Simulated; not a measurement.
**C3H2F4 ((1e)-1,3,3,3-tetrafluoro-1-propene): name the method**

C3H2F4 has 9 atoms, charge 0, and is taken as a singlet. SMILES: `F/C=C/C(F)(F)F`. Geometry: relaxed at PBE0-D4/def2-TZVP.

```xyz
9

F     0.5903   -2.0588    1.4191
C     0.5525   -1.1568    0.4487
C    -0.2454   -0.1088    0.5116
C    -0.2890    0.9029   -0.5748
F    -1.5193    1.0003   -1.0993
F     0.0308    2.1220   -0.1170
F     0.5510    0.6209   -1.5783
H     1.2303   -1.3801   -0.3663
H    -0.9013    0.0584    1.3562
```

A calculation with the program gave:

The total energy is -514.8555 Eh. The HOMO energy is -7.88 eV and the LUMO energy is -0.34 eV. The HOMO–LUMO gap is 7.54 eV.

Problem. Which of these levels gave the numbers?
A. CAM-B3LYP/6-31G* (spherical functions)
B. B3LYP/6-31G* (Cartesian functions)
C. BHLYP/6-31G* (spherical functions)
D. BLYP/6-31G* (spherical functions)

Solution. B. The others give -514.7020 Eh (CAM-B3LYP/6-31G* (spherical functions)), -514.6445 Eh (BHLYP/6-31G* (spherical functions)), -514.7660 Eh (BLYP/6-31G* (spherical functions)).

Cost: 4 timed runs behind this (inputs of 9 atoms) took 8.4 to 12 s of wall time each, on one thread of Arm Neoverse V1. Launch command of the longest: `dft run job.yaml --threads 1 --pin off --max-ram 3480MiB --events-out events.jsonl --progress --plain --runs-dir runs`. The hosts were shared, and the program was a development build.
